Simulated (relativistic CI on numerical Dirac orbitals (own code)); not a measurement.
# Level scheme of Cm5+

These numbers are calculated, not measured: Dirac-Coulomb-Breit CI, KLI orbitals optimised for each configuration, model QED (radiative potential, 1s self-energy scaled to tabulated hydrogen-like ionisation energies), valence Slater integrals scaled by 0.75 (own radial code, finite nucleus).

Configurations in the expansion (outside the closed core [Rn]): 5f5.

The lowest level is 5f5 6H°_5/2, with 56 % of that term; Hund's rules for 5f5 give 6H° with J = 5/2, in agreement.

```tsv
No.	Configuration	Term	J	E (cm⁻¹)	%	Next component (%)	Lifetime (s)
1	5f5	6H°	5/2	0.0	56	30 4G°	
2	5f5	6H°	7/2	5408.7	75	20 4G°	9.75e-02
3	5f5	6F°	5/2	9260.3	35	19 4F°	8.29e-02
4	5f5	6F°	3/2	9770.1	60	23 4F°	2.13e-01
5	5f5	6H°	9/2	9804.1	81	9 4G°	1.39e-01
6	5f5	6F°	1/2	10596.6	76	20 4D°	1.50e+01
7	5f5	6H°	11/2	13125.1	72	13 4I°	3.48e-01
8	5f5	6F°	7/2	13971.0	59	19 4F°	1.16e-01
9	5f5	6H°	13/2	15537.5	54	24 4I°	1.28e+00
10	5f5	4I°	15/2	15695.3	22	18 6H°	
11	5f5	6F°	9/2	17936.2	65	12 4F°	2.93e-01
12	5f5	6F°	5/2	19112.5	44	18 2F°	1.63e-02
13	5f5	6H°	15/2	20725.0	37	37 4M°	1.18e-01
14	5f5	6F°	11/2	21286.2	49	23 4G°	2.04e-01
15	5f5	4F°	3/2	21449.2	68	25 6F°	2.36e-02
16	5f5	4I°	9/2	22223.5	58	20 2H°	2.44e-02
17	5f5	4L°	13/2	22583.5	45	23 6H°	6.31e-02
18	5f5	4K°	11/2	22705.5	44	17 6F°	4.26e-02
19	5f5	4P°	5/2	23485.8	32	22 6P°	2.69e-02
20	5f5	4G°	7/2	24722.3	43	19 6F°	2.40e-02
21	5f5	4M°	17/2	25345.6	64	17 4L°	7.18e-02
22	5f5	2P°	1/2	25822.7	67	16 6F°	2.43e-02
23	5f5	6P°	3/2	27373.1	47	37 4P°	8.47e-02
24	5f5	4G°	9/2	28505.8	46	31 4H°	6.61e-02
25	5f5	4L°	15/2	28683.9	48	29 4K°	7.77e-02
26	5f5	4M°	19/2	29233.3	58	19 2N°	6.01e-01
27	5f5	2G°	7/2	29280.5	36	34 4H°	2.56e-02
28	5f5	4F°	5/2	30062.1	51	29 4G°	1.80e-02
29	5f5	4I°	9/2	30160.8	27	21 2G°	2.59e-02
30	5f5	4H°	11/2	30221.9	35	20 4I°	8.25e-02
31	5f5	4K°	13/2	30639.6	52	18 2K°	5.52e-02
32	5f5	4M°	21/2	30862.3	48	38 2N°	1.39e+01
33	5f5	2K°	15/2	31306.3	28	26 6H°	2.06e-02
34	5f5	2M°	17/2	31659.2	36	35 4L°	1.16e+00
35	5f5	4I°	13/2	32636.6	44	26 2K°	4.38e-02
36	5f5	4D°	7/2	32637.1	42	31 6P°	3.29e-02
37	5f5	4I°	11/2	32764.3	52	25 4K°	1.54e-02
38	5f5	6P°	5/2	33104.8	31	21 2D°	2.44e-02
39	5f5	4H°	13/2	33683.6	21	18 2I°	2.07e-02
40	5f5	4D°	3/2	34293.7	37	14 4P°	2.18e-02
41	5f5	4G°	9/2	34762.6	22	19 4F°	2.38e-02
42	5f5	4G°	7/2	35231.9	55	17 4H°	1.32e-02
43	5f5	4G°	5/2	35677.4	57	19 2F°	2.46e-02
44	5f5	4F°	7/2	35778.4	45	16 2G°	2.55e-02
45	5f5	2I°	11/2	36031.6	23	22 2H°	2.67e-02
```

Energies count from the lowest computed level; ° marks odd parity; lifetimes are radiative, by E1, M1, E2, M2 decay to levels of this space only; some are left blank where a channel outside the calculation adds to the decay or the decay crosses a small, uncertain gap.

The mean weight of the leading LS term, summed over parents, in these 45 levels is 48 %, and that of the leading jj configuration (from the same eigenvectors) 59 %, so jj coupling describes them better and the LS labels are nominal.

One configuration and one scale for all Slater integrals: terms of lower spin can come out thousands of cm⁻¹ low, and their order can be wrong.

LS names give the leading component of a level, which can be under half, so a name can repeat, a term be missing and a line seem to break the LS rules.

Run time: the calculation behind this needed 0.18 s (wall time) on one thread (processor not recorded).
